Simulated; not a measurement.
All-electron atom: Po+ in [Hg] 6p3.

Method: scalar-relativistic Kohn-Sham, r2SCAN, spin-polarised, spherical densities, finite nucleus; open shells are filled with parallel spins first (spin-orbit coupling, left out, can overturn this in heavy ions); meta-GGA in the generalised Kohn-Sham scheme; Fermi nuclear charge, rms radius 5.5628 fm; computed with a radial shooting solver on a logarithmic mesh with Libxc functionals.

Energy parts (hartree):
total: -22187.8088
kinetic: 25239.2896
electron-nucleus: -55487.0944
Hartree: 8463.1896
exchange-correlation: -403.1936

Orbitals (lengths in bohr, moments of r in powers of bohr; <r^-3> diverges for s and p1/2; r(max) is where P^2 peaks):
orbital  occ.  eigenvalue (hartree)    r(max)      <r^2>  <r^-3>
1s up       1             -3429.876  0.009479  0.0003357       -
1s down     1             -3429.873  0.009479  0.0003357       -
2s up       1             -620.4628   0.05523   0.005074       -
2s down     1             -620.4627   0.05523   0.005074       -
2p up       3             -529.3597   0.04622   0.004360   32580
2p down     3             -529.3582   0.04622   0.004360   32580
3s up       1             -151.2828    0.1557    0.03253       -
3s down     1             -151.2819    0.1557    0.03253       -
3p up       3             -125.2384    0.1564    0.03392    7648
3p down     3             -125.2371    0.1564    0.03392    7647
3d up       5             -99.39058    0.1277    0.02816   910.7
3d down     5             -99.38932    0.1277    0.02816   910.7
4s up       1             -35.69607    0.3495     0.1544       -
4s down     1             -35.69352    0.3495     0.1544       -
4p up       3             -27.12915    0.3694     0.1772    1903
4p down     3             -27.12657    0.3694     0.1772    1903
4d up       5             -17.40147    0.3748     0.1977   202.2
4d down     5             -17.39850    0.3748     0.1977   202.2
4f up       7              -6.74323    0.3355     0.2192   42.03
4f down     7              -6.73977    0.3355     0.2191   42.05
5s up       1              -6.74394    0.7541     0.7375       -
5s down     1              -6.73591    0.7543     0.7386       -
5p up       3              -4.30761    0.8393     0.9575   371.3
5p down     3              -4.30276    0.8399     0.9571   370.5
5d up       5              -1.56650    0.9961      1.603   27.38
5d down     5              -1.55424    0.9955      1.560   27.77
6s up       1              -0.97234     1.799      4.705       -
6s down     1              -0.87455     1.760      4.453       -
6p up       3              -0.52272     2.239      7.566   38.66
6p down     0              -0.39882     2.200      7.338   41.96

The highest occupied level is 6p up at -14.224 eV. Spin moment in Bohr magnetons: 3. The electron density at the nucleus is 3.486e+06 e/bohr^3 (large components only). For comparison, the ionisation energy in NIST's Atomic Spectra Database is 19 eV (semi-empirical). In exact Kohn-Sham theory the highest level is minus the ionisation energy, but local and semilocal functionals leave it too shallow, through self-interaction and a potential that decays too fast; potentials with the right tail come closer. The density falls to 0.001 e/bohr^3 at r = 4.31 bohr. Summed over all electrons, <r^2> = 61.89 bohr^2, which gives a Langevin (diamagnetic) susceptibility term of -49 x 10^-6 cm^3/mol.

Cost: the run behind this took 0.33 s of wall time on one thread (processor not recorded).
